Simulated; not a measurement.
**Molecular dynamics of B10N9**

Input:

```yaml
accuracy: low
crystal:
  lattice:
    - [7.53, 0.0, 0.0]
    - [-3.765, 6.521171, 0.0]
    - [0.0, 0.0, 12.0]
  atoms:
    - { symbol: B, position: [-0.00127983, -0.00729472, 0.08309764] }
    - { symbol: "N", position: [0.21714777, 0.10582042, 0.07453157] }
    - { symbol: B, position: [-0.00130543, 0.3337877, 0.08308756] }
    - { symbol: "N", position: [0.21712048, 0.43918898, 0.07402481] }
    - { symbol: B, position: [-0.0048262, 0.66145663, 0.08160359] }
    - { symbol: "N", position: [0.21630542, 0.77204312, 0.08000626] }
    - { symbol: B, position: [0.32859043, -0.00522979, 0.07850501] }
    - { symbol: "N", position: [0.54792188, 0.10651411, 0.08444064] }
    - { symbol: B, position: [0.32840983, 0.32815013, 0.07480258] }
    - { symbol: "N", position: [0.54987098, 0.43889649, 0.07554012] }
    - { symbol: B, position: [0.32865904, 0.66167503, 0.07807832] }
    - { symbol: "N", position: [0.54799523, 0.76937334, 0.08380783] }
    - { symbol: B, position: [0.65094085, -0.01067663, 0.11106964], spin: 0.06 }
    - { symbol: "N", position: [0.88912433, 0.10843973, 0.09943457] }
    - { symbol: B, position: [0.65923345, 0.32637328, 0.08125976] }
    - { symbol: "N", position: [0.88333789, 0.43858574, 0.0835221] }
    - { symbol: B, position: [0.65923977, 0.66078545, 0.08080779] }
    - { symbol: "N", position: [0.88333152, 0.77252652, 0.08323677] }
    - { symbol: B, position: [0.81757028, 1.07242995, 0.22914285], spin: 0.19 }
magnetization:
  spin_polarized: true
basis:
  ecutwfc: 420.0
kpoints:
  mp_grid: { grid: [2, 2, 1] }
hamiltonian:
  xc: pbe
scf:
  occupations: { method: fermi_dirac, width: 0.02 }
  lower_state_search: "off"
md:
  timestep: 1
  n_steps: 20
  ensemble: nvt_langevin
  temperature: 1200.0
  initial_velocities: maxwell_boltzmann
  seed: 78922
  friction: 0.01
```

Run as:

```bash
$ dft run input.yaml --threads 1 --pin off --max-ram 3072MiB --backend cpu --events-out ev --progress --plain --runs-dir out
```

It starts from a relaxed structure.

Output, in part (step lines):

```
md step     0: t =     0.00 fs  T =  1136.8 K  F+E_penalty+E_count = -5032.14193302 eV  E_kin = 2.792016 eV  (16 SCF iters)
md step     1: t =     1.00 fs  T =  1141.8 K  F+E_penalty+E_count = -5032.05385773 eV  E_kin = 2.804194 eV  (12 SCF iters)
md step     2: t =     2.00 fs  T =  1096.9 K  F+E_penalty+E_count = -5031.79402760 eV  E_kin = 2.693831 eV  (12 SCF iters)
md step     3: t =     3.00 fs  T =   962.5 K  F+E_penalty+E_count = -5031.40347295 eV  E_kin = 2.363732 eV  (12 SCF iters)
md step     4: t =     4.00 fs  T =   780.3 K  F+E_penalty+E_count = -5030.95656122 eV  E_kin = 1.916444 eV  (12 SCF iters)
md step     5: t =     5.00 fs  T =   653.7 K  F+E_penalty+E_count = -5030.52844176 eV  E_kin = 1.605340 eV  (11 SCF iters)
md step     6: t =     6.00 fs  T =   537.2 K  F+E_penalty+E_count = -5030.19753562 eV  E_kin = 1.319376 eV  (11 SCF iters)
md step     7: t =     7.00 fs  T =   520.0 K  F+E_penalty+E_count = -5030.02136688 eV  E_kin = 1.277136 eV  (11 SCF iters)
md step     8: t =     8.00 fs  T =   554.1 K  F+E_penalty+E_count = -5029.97606610 eV  E_kin = 1.360920 eV  (11 SCF iters)
md step     9: t =     9.00 fs  T =   541.0 K  F+E_penalty+E_count = -5030.02081012 eV  E_kin = 1.328744 eV  (11 SCF iters)
md step    10: t =    10.00 fs  T =   607.2 K  F+E_penalty+E_count = -5030.13239885 eV  E_kin = 1.491342 eV  (11 SCF iters)
md step    11: t =    11.00 fs  T =   676.7 K  F+E_penalty+E_count = -5030.26999145 eV  E_kin = 1.661834 eV  (11 SCF iters)
md step    12: t =    12.00 fs  T =   776.6 K  F+E_penalty+E_count = -5030.38286938 eV  E_kin = 1.907321 eV  (11 SCF iters)
md step    13: t =    13.00 fs  T =   775.6 K  F+E_penalty+E_count = -5030.43649839 eV  E_kin = 1.904858 eV  (11 SCF iters)
md step    14: t =    14.00 fs  T =   807.9 K  F+E_penalty+E_count = -5030.43915957 eV  E_kin = 1.984095 eV  (11 SCF iters)
md step    15: t =    15.00 fs  T =   801.2 K  F+E_penalty+E_count = -5030.39457528 eV  E_kin = 1.967655 eV  (12 SCF iters)
md step    16: t =    16.00 fs  T =   803.3 K  F+E_penalty+E_count = -5030.32182622 eV  E_kin = 1.972891 eV  (12 SCF iters)
md step    17: t =    17.00 fs  T =   799.3 K  F+E_penalty+E_count = -5030.26437949 eV  E_kin = 1.963087 eV  (12 SCF iters)
md step    18: t =    18.00 fs  T =   748.0 K  F+E_penalty+E_count = -5030.25088971 eV  E_kin = 1.837046 eV  (12 SCF iters)
md step    19: t =    19.00 fs  T =   794.3 K  F+E_penalty+E_count = -5030.30823467 eV  E_kin = 1.950729 eV  (12 SCF iters)
md step    20: t =    20.00 fs  T =   845.1 K  F+E_penalty+E_count = -5030.42231380 eV  E_kin = 2.075599 eV  (12 SCF iters)
```

The run went to its last step. The mean temperature of the second half is 36 % below the set value. A run of 0.02 ps of so small a system gives no equilibrium averages. Limits of this set-up: slab without dipole correction, low accuracy level.

Mean squared displacements from the first frame to the last, about the centre of mass: B 0.02 Å², N 0.02 Å².

Last frame:

```xyz
19
Lattice="7.5300 0.0000 0.0000 -3.7650 6.5212 0.0000 0.0000 0.0000 12.0000" Properties=species:S:1:pos:R:3
B -0.035 -0.079 1.022
N 1.178 0.590 0.827
B -1.245 2.244 0.951
N 0.045 2.868 0.641
B -2.502 4.290 1.056
N -1.239 4.991 0.981
B 2.553 -0.169 1.009
N 3.735 0.631 0.964
B 1.246 2.096 0.857
N 2.472 2.827 0.836
B 0.031 4.242 0.883
N 1.236 5.027 1.038
B 4.861 -0.066 1.479
N 6.317 0.758 1.188
B 3.797 2.048 0.942
N 4.978 2.850 1.025
B 2.501 4.240 1.004
N 3.685 5.027 1.268
B 2.076 7.330 2.725
```

Time of the run: 9.6 min on 1 thread of Arm Neoverse V1 (shared host), peak memory 0.89 GiB.
